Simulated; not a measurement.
Saddle point of C$_{3}$H$_{12}$GaSi, doublet (C₃H₁₂GaSi ([CH3][Ga]([CH3])([CH3])[SiH3]) → C₃H₈Ga ([CH2][Ga]([CH3])[CH3]) + SiH₄; bonds formed: H1–Si6; bonds broken: H1–C2, Ga3–Si6), PBE0-D4/def2-TZVP structure:

| atom | x (Å) | y (Å) | z (Å) |
| --- | --- | --- | --- |
| H1 | -1.5579 | -0.1911 | 0.6333 |
| C2 | -0.6881 | 1.0979 | 0.7682 |
| Ga3 | 0.9440 | 0.6158 | -0.1840 |
| C4 | 2.4139 | -0.2322 | 0.8214 |
| C5 | 1.0518 | 0.9113 | -2.1304 |
| Si6 | -2.6182 | -1.4210 | 0.6067 |
| H7 | -1.4203 | 1.7697 | 0.3208 |
| H8 | -0.7144 | 1.1326 | 1.8571 |
| H9 | 3.0242 | -0.8778 | 0.1869 |
| H10 | 3.0722 | 0.5399 | 1.2324 |
| H11 | 2.0380 | -0.8179 | 1.6632 |
| H12 | 0.1883 | 1.4534 | -2.5187 |
| H13 | 1.9563 | 1.4691 | -2.3878 |
| H14 | 1.1151 | -0.0497 | -2.6503 |
| H15 | -2.9300 | -1.8479 | 1.9964 |
| H16 | -2.0085 | -2.5580 | -0.1361 |
| H17 | -3.8665 | -0.9940 | -0.0790 |

Energies are electronic, without zero-point energy. Barriers and step energies count from the start structure reached by relaxing down the imaginary mode; all methods use the PBE0-D4 structures, on which another method's saddle can fall below an end. Basis: def2-TZVPP, with def2-QZVPP for the basis limit; cores frozen in the correlated methods; orbitals are unrestricted. Filled d shells of the heavier atoms are correlated. The def2 sets are not built for correlating such inner shells, so the correlated values are less sure here. B3LYP uses VWN-RPA correlation. Extrapolation: Hartree–Fock as exp(−7.88 √X), correlation as X^−2.97.

```
      method  barrier (kJ/mol)  step energy (kJ/mol)
       SPW92              91.1                  88.7
      PBE-D4              91.0                  72.0
     BLYP-D4                 ?                  58.0
   r2SCAN-D4              94.1                  57.7
      B97M-V              84.9                  49.4
     PBE0-D4                 ?                  63.1
    B3LYP-D4              89.9                  53.0
  r2SCAN0-D4              97.7                  53.0
    BHLYP-D4              95.7                  40.6
CAM-B3LYP-D4              93.1                  49.4
     wB97X-V              97.9                  50.9
     wB97M-V                 ?                  47.1
      B2PLYP              92.1                  51.6
    PBE-QIDH             103.0                  57.5
  RPA on PBE             101.3                  48.6
          HF              93.8                   9.2
         MP2             113.6                  59.9
        CCSD             101.8                  45.0
     CCSD(T)             102.2                  50.5
```

(1) Fill in the withheld barriers. (To be estimated.)

The T1 diagnostic stays at or below 0.014. ⟨S²⟩ of the unrestricted Hartree–Fock references: 0.75 to 0.78 (a pure state has 0.75).

Results:

(1) The calculation gives: BLYP-D4 84.1; wB97M-V 97.6; PBE0-D4 96.7 kJ/mol. Each is the energy of the saddle less that of the start structure, by the same method.

For comparison, the barrier by CCSD(T) at an estimated basis limit (MP2 extrapolated from triple and quadruple zeta, plus CCSD(T) − MP2 in triple zeta) is 100.0 kJ/mol.

Radical steps of this kind take place in plasma deposition and etching.

Labels in which every atom is bracketed show which atoms are joined, not bond orders.

For scale, one of the runs: CCSD(T)/def2-TZVPP, 351 basis functions, launched by `dft run in.yaml --threads 4 --pin off --events-out ev --progress --plain --max-ram 66560MiB --backend cuda --devices 0, --max-vram 37GiB`. The run took 59 s on 4 CPU threads of an AMD EPYC 7R13 and a share of one NVIDIA H100 (shared host), with 0.88 GiB of host memory at its peak.
